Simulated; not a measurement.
All-electron atom: the mendelevium ion Md55+ in [Kr] 4d10.

Calculated with a radial shooting solver on a logarithmic mesh with Libxc functionals: non-relativistic Kohn-Sham, TPSS, spin-polarised, spherical densities, point nucleus; meta-GGA in the generalised Kohn-Sham scheme; relativity is left out, which matters for an element this heavy.

Energy parts (Ry):
total: -59708.4465
kinetic: 59702.8343
electron-nucleus: -131141.4288
Hartree: 12506.0778
exchange-correlation: -775.9297

Orbitals (lengths in bohr, moments of r in powers of bohr):
1s: occ. 2; eigenvalue (Ry) -9174.132; <r^2> 0.0002989; <r^4> 2.247e-07; <1/r> 100.5
2s: occ. 2; eigenvalue (Ry) -1791.945; <r^2> 0.004556; <r^4> 0.00003460; <1/r> 23.92
2p: occ. 6; eigenvalue (Ry) -1744.901; <r^2> 0.003339; <r^4> 0.00002135; <1/r> 23.96
3s: occ. 2; eigenvalue (Ry) -613.4724; <r^2> 0.02641; <r^4> 0.001022; <1/r> 9.628
3p: occ. 6; eigenvalue (Ry) -590.8896; <r^2> 0.02395; <r^4> 0.0008743; <1/r> 9.586
3d: occ. 10; eigenvalue (Ry) -549.2300; <r^2> 0.01794; <r^4> 0.0005425; <1/r> 9.513
4s: occ. 2; eigenvalue (Ry) -286.2319; <r^2> 0.1007; <r^4> 0.01396; <1/r> 4.812
4p: occ. 6; eigenvalue (Ry) -275.5427; <r^2> 0.09832; <r^4> 0.01352; <1/r> 4.759
4d: occ. 10; eigenvalue (Ry) -256.2954; <r^2> 0.09105; <r^4> 0.01205; <1/r> 4.662

The highest occupied level is 4d at -3487.1 eV. Virial ratio -V/T = 2.00009. Summed over all electrons, <r^2> = 2.108 bohr^2, which gives a Langevin (diamagnetic) susceptibility term of -1.67 x 10^-6 cm^3/mol. For comparison, the ionisation energy in NIST's Atomic Spectra Database is 3513 eV (theoretical). In exact Kohn-Sham theory the highest level is minus the ionisation energy, but local and semilocal functionals leave it too shallow, through self-interaction and a potential that decays too fast; potentials with the right tail come closer. The electron density at the nucleus is 7.461e+05 e/bohr^3.

The calculation behind this took 0.15 s on one thread (processor not recorded).
